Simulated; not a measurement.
One change: `C=C(F)C[SiH3]` becomes `C=C(F)[SiH3]`.

PBE0-D4/def2-TZVP geometries, multiplicity 1. Each molecule was computed in one conformer, which needn't be the lowest.

```csv
property,`C=C(F)C[SiH3]`
HOMO energy (PBE0/def2-TZVPP) / eV,-7.22
HOMO–LUMO gap (ωB97M-V/def2-TZVPP) / eV,11.47
HOMO energy (PBE/def2-TZVPP) / eV,-6.04
LUMO energy (ωB97M-V/def2-TZVPP) / eV,2.03
size of the dipole moment (B3LYP/def2-TZVPP) / D,1.53
size of the dipole moment (PBE/def2-TZVPP) / D,1.42
```

What does the change do to each property? (Best estimate.)

The program gave:
```json
{"property": "HOMO energy (PBE0/def2-TZVPP) / eV", "`C=C(F)[SiH3]`": "-7.82", "shift": "-0.60"}
{"property": "HOMO–LUMO gap (ωB97M-V/def2-TZVPP) / eV", "`C=C(F)[SiH3]`": "11.77", "shift": "0.30"}
{"property": "HOMO energy (PBE/def2-TZVPP) / eV", "`C=C(F)[SiH3]`": "-6.60", "shift": "-0.56"}
{"property": "LUMO energy (ωB97M-V/def2-TZVPP) / eV", "`C=C(F)[SiH3]`": "1.70", "shift": "-0.33"}
{"property": "size of the dipole moment (B3LYP/def2-TZVPP) / D", "`C=C(F)[SiH3]`": "1.33", "shift": "-0.20"}
{"property": "size of the dipole moment (PBE/def2-TZVPP) / D", "`C=C(F)[SiH3]`": "1.17", "shift": "-0.25"}
```

Dipoles are sizes alone; their direction can turn.

B3LYP here is the variant with VWN-RPA as its local correlation; programs differ in this.

Positive LUMOs are unbound, so they and the gaps depend on the basis.

Wall times of runs on species here (9 to 12 atoms): PBE0-D4/def2-TZVPP single point (2 runs), 2.3 to 3 s each on 2 to 4 threads; B97M-V/def2-TZVPP single point, 7.5 s on 2 threads; PBE0-D4/def2-TZVP relaxation (2 runs), 22 to 40 s each on 2 to 4 threads; PBE0-D4/def2-TZVP vibrational analysis, 94 s on 2 threads. They ran on Arm Neoverse V1 or Arm Neoverse V2. The hosts were shared with other jobs. The program was a development build.
